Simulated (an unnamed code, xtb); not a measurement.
## Isomers of CH4BF2N in order of energy

4 gas-phase structures of CH4BF2N, found in a search over its isomers (lower ones may exist). Each was relaxed with GFN2-xTB:

A. `NCB(F)F`, a singlet
B. `CNB(F)F`, a singlet
C. `FBNCF`, a singlet
D. `F[B-]1(F)C[NH2+]1`, a singlet

Question: Make a reasoned guess at their ranking by r2SCAN-D4/def2-SVP single-point energy.

Answer: Calculated order at r2SCAN-D4/def2-SVP: B (0.0), A (30.8), D (32.4), C (47.7) kcal/mol.

Energies above the lowest of each column, in kcal/mol; the last columns are at B3LYP-D3(BJ)/def2-SVP geometries and were run for some of them only (a dash: not run or not comparable):

```tsv
structure	GFN2-xTB	HF/STO-3G	r2SCAN-D4/def2-SVP	B3LYP-D3(BJ)/def2-SVP	CCSD(T)/def2-SVP + ΔMP2/def2-TZVPP
B	0.0	0.0	0.0	0.0	0.0
A	35.3	33.2	30.8	30.8	28.7
D	34.9	42.0	32.4	33.7	32.6
C	28.9	44.2	47.7	–	–
```

Every level run on B puts it lowest or level with the lowest. Flexible structures stand in one conformer each, not always the lowest. Frequencies (B3LYP-D3(BJ)/def2-SVP) were run for A, B, D alone. ΔMP2 is the change of the MP2 energy from the smaller to the larger basis.

Over these structures GFN2-xTB departs from r2SCAN-D4/def2-SVP by 7.9 kcal/mol on average once a common shift is removed. The r2SCAN-D4/def2-SVP energy: about 2.8 s on a shared host (unnamed code).

Hardware used for the timed runs behind this: one thread of Arm Neoverse V1. The machines were shared with other jobs. The unnamed code was a development build.
